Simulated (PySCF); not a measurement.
Isomers of C4H5Br, mass 131.957 u with the commonest isotopes. Level of theory: PBE0-D3(BJ)/def2-SVP geometry optimisation, gas phase (PySCF 2.14.0). One conformer each, none proved a minimum here; rigid rotors.

Question: Order these by out-of-plane moment Σ m c² = (Ia + Ib − Ic)/2, smallest first.
A. `[CH2:1]=[C:2]=[CH:3][CH2:4][Br:5]` with C2–C3–C4–Br5 -116°
B. `C=C1C[C@H]1Br`
C. `C1=C([C@H]1C)Br`
D. `[C@]12(Br)C[C@@H]2C1`

Answer: C (8.74 u·Å²), B (10.74 u·Å²), A (11.39 u·Å²), D (13.95 u·Å²).

Question: Order these by rotational constant C, smallest first.
A. `C=C1C[C@H]1Br`
B. `C[C@H]1C=C1Br`
C. `[C@H]12[C@@](C1)(Br)C2`
D. `[CH2:1]=[C:2]=[CH:3][CH2:4][Br:5]` with C2–C3–C4–Br5 -116°

Answer: D (1095 MHz), B (1406 MHz), A (1544 MHz), C (1817 MHz).

Question: Order these by rotational constant B, smallest first.
A. `C=C1C[C@H]1Br`
B. `C[C@H]1C=C1Br`
C. `Br[C@]12C[C@H]1C2`
D. `[CH2:1]=[C:2]=[CH:3][CH2:4][Br:5]` with C2–C3–C4–Br5 -116°

Answer: D (1132 MHz), B (1576 MHz), A (1771 MHz), C (2029 MHz).

| SMILES | point group | Ia (u·Å²) | Ib (u·Å²) | Ic (u·Å²) | κ | μa (D) | μb (D) | μc (D) |
| --- | --- | --- | --- | --- | --- | --- | --- | --- |
| Br[C@]12C[C@H]1C2 | Cs | 56.87 | 249.10 | 278.07 | -0.94 | 1.12 | 0.00 | 0.50 |
| C=C=CCBr | C1 | 37.61 | 446.62 | 461.44 | -0.99 | 1.81 | 0.80 | 0.44 |
| C[C@H]1C=C1Br | C1 | 56.15 | 320.65 | 359.33 | -0.96 | 0.86 | 0.37 | 0.17 |
| C=C1C[C@H]1Br | C1 | 63.55 | 285.30 | 327.37 | -0.93 | 1.60 | 0.58 | 0.33 |

Time and hardware: 4 timed runs behind this (PBE0-D3(BJ)/def2-SVP geometry optimisation; inputs of 10 atoms) needed 27 to 70 s of wall time each, on one thread of Arm Neoverse N1 or Arm Neoverse V2 (where recorded). Some hosts were shared with other jobs.
